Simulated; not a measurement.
Program: an electronic-structure code. Geometries: PBE0-D4/def2-TZVP. ΔE: electronic, gas phase. CCSD(T)/CBS adds triple-zeta CCSD(T) − MP2 to the extrapolated MP2 energy (def2 sets, frozen cores). This one scheme is used for every species. Functionals use def2-TZVPP. B3LYP here is the variant with VWN-RPA as its local correlation; programs differ in this. For Se outer-core shells are correlated without core-valence functions, which leaves a few kJ/mol of doubt a bond. Scalar relativity is left out up to krypton. Each species was taken in one conformer, which may not be the lowest.

Reaction (formal exchange of groups at the Se–C bond): `C[Se][SiH2]O` + SiH₄ → `O[SiH2][Se][SiH3]` + CH₄

`C[Se][SiH2]O`:

```xyz
10

C     0.792   -1.582   -0.294
Se    1.403    0.191   -0.860
Si   -0.188    1.367    0.214
O    -1.681    0.977   -0.369
H    -0.226   -1.748   -0.639
H     0.853   -1.673    0.789
H     1.460   -2.304   -0.759
H     0.148    2.791   -0.030
H    -0.174    1.073    1.674
H    -2.387    0.907    0.274
```

SiH₄:

Z-matrix (Å, degrees):
```
Si
H 1 1.485
H 1 1.485 2 109.5
H 1 1.485 2 109.5 3 -120.0
H 1 1.485 2 109.5 3 120.0
```

`O[SiH2][Se][SiH3]`:

Cartesian coordinates in Å:
```
O 1.459 0.985 -1.747
Si 0.319 -0.160 -1.467
Se 0.773 -1.421 0.377
Si -0.671 -0.270 1.710
H 1.730 1.534 -1.009
H 0.334 -1.035 -2.657
H -1.025 0.443 -1.254
H -2.081 -0.539 1.336
H -0.420 -0.727 3.099
H -0.419 1.191 1.614
```

CH₄:

Cartesian coordinates in Å:
```
C 0.000 0.000 0.000
H -0.444 0.328 0.939
H 0.755 -0.760 0.201
H 0.465 0.850 -0.498
H -0.775 -0.418 -0.642
```

```json
{"species": "`C[Se][SiH2]O`", "B3LYP energy (Eh)": "-2808.17722"}
{"species": "SiH₄", "B3LYP energy (Eh)": "-291.91715"}
{"species": "`O[SiH2][Se][SiH3]`", "B3LYP energy (Eh)": "-3059.59986"}
{"species": "CH₄", "B3LYP energy (Eh)": "-40.53912"}
```

Task: Work out ΔE.

Result: ΔE = (-3059.59986) + (-40.53912) − (-2808.17722) − (-291.91715) = -0.04461 Eh = -117.1 kJ/mol. CCSD(T)/CBS gives -124.8 kJ/mol.

Largest T1 diagnostic among the species: 0.011.

The D4 term adds −3.6 kJ/mol with B3LYP and −2.0 kJ/mol with PBE0; it sums over pairs of atoms, weighted by their polarisabilities, and B3LYP, whose exchange is more repulsive, gets the larger term. From PBE to PBE0 (25 % exact exchange), in def2-TZVPP and without D4, ΔE moves by −3.5 kJ/mol.

Wall times of runs on species here (5 to 10 atoms): PBE0-D4/def2-TZVPP single point (4 runs), 0.25 to 2.7 s each on 2 to 4 threads; PBE0-D4/def2-TZVP relaxation (3 runs), 0.85 to 55 s each on 2 to 4 threads; PBE0-D4/def2-TZVP vibrational analysis (2 runs), 1.7 to 9 s each on 2 threads; CCSD(T)/def2-TZVPP single point (4 runs), 0.55 s to 2 min each on 2 to 4 threads. They ran on Arm Neoverse V2 or Intel Xeon at 2.6 GHz (where recorded). Some hosts were shared, and the program was a development build.
